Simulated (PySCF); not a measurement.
Isomers of C5H9F3, one GFN2-xTB conformer each. Single-point energies are computed at PBE0/def2-SVPD (PySCF, gas phase, no added dispersion term), electronic only.

| SMILES | GFN2-xTB relative energy (kJ/mol) |
| --- | --- |
| CC[C@H](C)C(F)(F)F | 0.0 |
| CC(C)(CF)C(F)F | 22.8 |
| CCCCC(F)(F)F | 4.9 |

Conformers: `[CH3:1][CH2:2][C@H:3]([CH3:4])[C:5]([F:6])([F:7])[F:8]` with C1–C2–C3–C4 -67°; `[CH3:1][C:2]([CH3:3])([CH2:4][F:5])[CH:6]([F:7])[F:8]` with C1–C2–C4–F5 180°, C1–C2–C6–F7 -56°; `[CH3:1][CH2:2][CH2:3][CH2:4][C:5]([F:6])([F:7])[F:8]` with C1–C2–C3–C4 -179°, C2–C3–C4–C5 180°.

Problem. What does PBE0/def2-SVPD give for the same structures?

Solution. 
```json
{"SMILES": "CCCCC(F)(F)F", "PBE0/def2-SVPD E (Eh)": "-494.64832", "PBE0/def2-SVPD (kJ/mol)": "0.0", "GFN2-xTB (kJ/mol)": "4.9", "point group": "Cs"}
{"SMILES": "CC[C@H](C)C(F)(F)F", "PBE0/def2-SVPD E (Eh)": "-494.64792", "PBE0/def2-SVPD (kJ/mol)": "1.0", "GFN2-xTB (kJ/mol)": "0.0", "point group": "C1"}
{"SMILES": "CC(C)(CF)C(F)F", "PBE0/def2-SVPD E (Eh)": "-494.62849", "PBE0/def2-SVPD (kJ/mol)": "52.1", "GFN2-xTB (kJ/mol)": "22.8", "point group": "C1"}
```

GFN2-xTB puts CC[C@H](C)C(F)(F)F lowest instead; measured from each level's own lowest isomer, the values differ by up to 29.3 kJ/mol (CC(C)(CF)C(F)F: 22.8 against 52.1). As drawn, the highest has a quaternary carbon, which the lowest lacks. Neighbours about 10 kJ/mol apart or less (CCCCC(F)(F)F and CC[C@H](C)C(F)(F)F) can change places with a better method, another conformer or zero-point energy.

Problem. Which frontier levels, dipoles and rotational constants go with these structures?

Solution. 
| SMILES | HOMO (eV, PBE0/def2-SVPD) | LUMO (eV) | dipole (D) | A, B, C (MHz) |
| --- | --- | --- | --- | --- |
| CCCCC(F)(F)F | -9.62 | 0.60 | 2.71 | 4585, 872.0, 857.4 |
| CC[C@H](C)C(F)(F)F | -9.70 | 0.61 | 2.61 | 3130, 1413, 1220 |
| CC(C)(CF)C(F)F | -9.22 | 0.63 | 2.12 | 2459, 1645, 1439 |

Problem. As an exercise, what shares would exp(−E/RT) give at 298.15 K from these electronic energies alone (no entropy, no degeneracies)?

Solution. RT = 2.479 kJ/mol: CCCCC(F)(F)F 60.4 %, CC[C@H](C)C(F)(F)F 39.6 %, CC(C)(CF)C(F)F under 0.1 %.

Timing: 3 timed runs behind this (TDDFT PBE0/def2-SVPD; inputs of 17 atoms) took 63 to 76 s of wall time each, on one thread (processor not recorded).
